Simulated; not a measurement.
Spin states of ZnH ([ZnH]). Each multiplicity (2, 4) was relaxed separately, from its own PBE0/def2-TZVP geometry; that of the doublet:

```xyz
2

Zn     0.5618     0.1327    -0.5660
H     -0.5618    -0.1327     0.5660
```

Charge 0. Energies are electronic, without zero-point terms. Only these multiplicities were tried. The multiplicity alone is fixed; the spatial state is the one that the search reached.

Results with frozen-core CCSD(T)/def2-TZVP (unrestricted):

```csv
state,ΔE (kcal/mol),<S²> of the reference,point group,bonding,Hessian
doublet,0.0,0.76,C∞v,same bonds,minimum
quartet,106.3,3.75,C∞v,separated Zn + H (closest contact Zn···H 4.0 Å),shallow minimum of a very loose contact (lowest mode 70 cm⁻¹)
```

- doublet: Bonds (Å): Zn1–H2 1.607.
- quartet: Shortest distance (Å): Zn1···H2 3.97.

Frozen core orbitals: 5, fewer than the noble-gas cores hold.
quartet: Which piece holds the spin is not read from the run.
quartet: Distances between the pieces and their soft modes are only loosely converged.
